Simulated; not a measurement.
Results of a calculation; reference values are marked as such.
Valence configurations of Np+ (all share [Rn]). Code: a radial shooting solver on a logarithmic mesh with Libxc functionals. Model: Dirac Kohn-Sham, BLYP, spin-unpolarised, spherical densities, finite nucleus; open shells are shared between the two j in proportion to 2j + 1; Fermi nuclear charge, rms radius 5.7436 fm. Energies are relative to 5f4 6d1 7s1; eigenvalues in eV.

valence                  E (eV)  e(5f5/2)  e(5f7/2)  e(6d3/2)  e(6d5/2)  e(7p1/2)
5f4 7s2                  -1.489   -11.897   -10.920         -         -         -
5f4 6d1 7s1               0.000   -10.624    -9.655    -8.172    -7.566         -
5f4.5 6d1 7s0.5           0.070    -8.523    -7.602    -7.291    -6.755         -
5f4 6d1.5 7s0.5           0.836   -10.039    -9.074    -7.788    -7.203         -
5f4 7s1 7p1               2.772   -13.209   -12.227         -         -    -7.172
5f3.5 6d1.5 7s0.5 7p0.5   3.475   -12.924   -11.911    -9.229    -8.553    -6.629
5f4 6d1 7p1               4.043   -11.909   -10.936    -9.209    -8.567    -6.791
5f3 6d1 7s1 7p1           6.946   -16.709   -15.644   -11.195   -10.399    -7.504
5f3 6d1.5 7s0.5 7p1       7.287   -15.980   -14.920   -10.728    -9.957    -7.302
5f2 6d1.5 7s0.5 7p2      18.765   -22.470   -21.317   -13.843   -12.880    -8.604

NIST lists [Rn] 5f4 6d1 7s1 as the ground configuration; this level of theory puts 5f4 7s2 lower, by 1.489 eV. The energies are those of spherical spin-averaged densities, not of single terms.

Run times: 10 timed runs behind this took 0.26 to 0.31 s of wall time each (median 0.29 s), on one thread (processor not recorded).
